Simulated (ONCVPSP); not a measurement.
# actinium: one change to an ONCV potential, before and after

```
Element                 : Ac (Z = 89)
Generator               : ONCVPSP 4.0.1
Type                    : optimised norm-conserving Vanderbilt (ONCV)
Functional              : PBE
Relativity              : scalar-relativistic
Frozen core             : [Xe] 4f14 5d10 6s2
Valence charge          : 9
Reference configuration : 6p6 6d1 7s1 (charge +1)
Partial waves           : 7s: rc 3.55 bohr, ncon 4, nbas 9, qcut 1.4 1/bohr, 1 projector; 6p: rc 3.05 bohr, ncon 4, nbas 7, qcut 5.1 1/bohr, 1 projector; 6d: rc 3.20 bohr, ncon 3, nbas 7, qcut 3.1 1/bohr, 3 projectors, debl 1 Ha; f scattering state at 0.03 Ha: rc 3.70 bohr, ncon 4, nbas 9, qcut 2.9 1/bohr, 2 projectors, debl 3 Ha
Local potential         : polynomial inside 2.35 bohr (lpopt 5, dvloc0 0 Ha)
Core correction         : none
```

In the f channel the program set the typed energies aside and used -0.206, 2.794 Ha.

Change: local potential polynomial inside 2.35 bohr (lpopt 5, dvloc0 9.5 Ha).

Cutoffs: the cutoffs (Ha) at which the residual kinetic energy of the hardest occupied pseudo-wave falls to 1 and 0.1 mHa per electron; they do not see the model core or the augmentation charge, which bear on the density cutoff. Errors are all-electron minus pseudo energies relative to the spin-unpolarised reference configuration.

Task: What does the change do?

Result: The potential gets neither clearly harder nor softer (4.5 Ha and 16 Ha → 4.5 Ha and 16 Ha); the bound ghost in s disappears; the number of tests with a reliable result goes from 3 to 4; of the 3 tests that both files solve, the error grows in 0 and shrinks in 1 by more than 15 % and 0.3 meV (median size 6.9 → 5.7 meV). In the separable form a ghost depends on how the local part lies against the semilocal potential of the channel, so the choice of the local part can create or remove one.

| quantity | base | changed |
| --- | --- | --- |
| cutoff, loose | 4.5 Ha | 4.5 Ha |
| cutoff, tight | 16 Ha | 16 Ha |
| bound ghosts | s | none |
| GHOST(+) flags under 300 eV | f at 83.6 eV | s at 210.8 eV |
| tests with a reliable result | 3 of 4 | 4 of 4 |
| error for 6p6 6d1 7s2, meV [ΔE -6.26 eV] | +6.9 | +5.7 |
| error for 6p6 6d1 7s0, meV [ΔE 11.25 eV] | +3.8 | +3.8 |
| error for 5f1 6p6 6d1 7s0, meV [ΔE 3.97 eV] | +563 | +561 |
| s: phases at 3.60 bohr within 0.05 rad from the reference energy up to (Ha; the scan ends near 5) | 0.1 | 0.4 |
| p: phases at 3.10 bohr within 0.05 rad from the reference energy up to (Ha; the scan ends near 5) | -0.2 | 0.0 |
| d: phases at 3.25 bohr within 0.05 rad from the reference energy up to (Ha; the scan ends near 5) | 4.0 | 3.8 |
| f: phases at 3.75 bohr within 0.05 rad from the reference energy up to (Ha; the scan ends near 5) | -0.2 | -0.2 |

Base: The cutoffs count occupied waves only; projector 2 of the f channel, the hardest unoccupied one, needs 30 Ha at the loose tolerance. Changed file: The cutoffs count occupied waves only; projector 2 of the f channel, the hardest unoccupied one, needs 30 Ha at the loose tolerance. A true bound ghost makes a file unfit for plane-wave use even where its test errors are small: the radial tests pick states by their node count and pass the ghost by.

Timing: of two timed runs behind this, the shorter needed 4.4 s of wall time and the longer 4.5 s, on one thread (processor not recorded).
